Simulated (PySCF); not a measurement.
C₄H₉ (SMILES [CH2]C(C)C), doublet, geometry from GFN2-xTB, with bond 9-3 at 1.3 times its length. Base run: BLYP/STO-3G (PySCF).

Here is a job for PySCF.
```python
from pyscf import gto, scf, dft

mol = gto.Mole()
mol.atom = '''
    C    -0.06016925    1.44249996    0.27961936
    C    -0.08390750    0.11146501   -0.35429513
    C    -1.18381101   -0.77275130    0.22969544
    C     1.28739346   -0.58580803   -0.20273367
    H     0.49416447    2.24451476   -0.16810711
    H    -0.48370750    1.59487803    1.25276322
    H    -0.25519959    0.23168623   -1.43397146
    H    -1.19933792   -1.74176142   -0.26430121
    H    -2.44835112   -0.16328235    0.06160254
    H    -1.01611072   -0.93093500    1.29282477
    H     1.27651791   -1.54727795   -0.71109000
    H     2.07506134    0.02834071   -0.63182061
    H     1.50811211   -0.74795018    0.84959330
'''
mol.basis = 'sto-3g'
mol.spin = 1
mol.verbose = 4
mol.build()

mf = dft.UKS(mol)
mf.xc = 'blyp'
mf.kernel()
mf.analyze()
```

Variants of this job, named by their change:

```json
[
 {"change": "base", "ΔE vs base (µEh)": "0.0", "SCF cycles": "9", "<S^2>": "0.753", "outcome": "converged"},
 {"change": "diis_space = 12", "ΔE vs base (µEh)": "0.0", "SCF cycles": "9", "<S^2>": "0.753", "outcome": "converged"},
 {"change": "conv_tol_grad = 1e-3", "ΔE vs base (µEh)": "0.0", "SCF cycles": "9", "<S^2>": "0.753", "outcome": "converged"},
 {"change": "conv_tol = 1e-11", "ΔE vs base (µEh)": "0.0", "SCF cycles": "12", "<S^2>": "0.753", "outcome": "converged"},
 {"change": "init_guess = huckel", "ΔE vs base (µEh)": "0.0", "SCF cycles": "12", "<S^2>": "0.753", "outcome": "converged"},
 {"change": "diis = off (with mf.max_cycle = 100)", "ΔE vs base (µEh)": "-", "SCF cycles": "100", "<S^2>": "-", "outcome": "not converged"},
 {"change": "init_guess = sap", "ΔE vs base (µEh)": "0.0", "SCF cycles": "13", "<S^2>": "0.753", "outcome": "converged"},
 {"change": "init_guess = atom", "ΔE vs base (µEh)": "0.0", "SCF cycles": "9", "<S^2>": "0.753", "outcome": "converged"},
 {"change": "level_shift = 0.1 (with mf.max_cycle = 100)", "ΔE vs base (µEh)": "0.0", "SCF cycles": "9", "<S^2>": "0.753", "outcome": "converged"},
 {"change": "conv_tol = 1e-7", "ΔE vs base (µEh)": "0.0", "SCF cycles": "8", "<S^2>": "0.753", "outcome": "converged"},
 {"change": "level_shift = 0.3 (with mf.max_cycle = 100)", "ΔE vs base (µEh)": "0.0", "SCF cycles": "13", "<S^2>": "0.753", "outcome": "converged"},
 {"change": "DIIS = ADIIS", "ΔE vs base (µEh)": "0.0", "SCF cycles": "12", "<S^2>": "0.753", "outcome": "converged"},
 {"change": "diis_space = 20", "ΔE vs base (µEh)": "0.0", "SCF cycles": "9", "<S^2>": "0.753", "outcome": "converged"}
]
```

Open shells are given as the SCF converged; they aren't shown to be the lowest states, and a large step between rows can be another state.
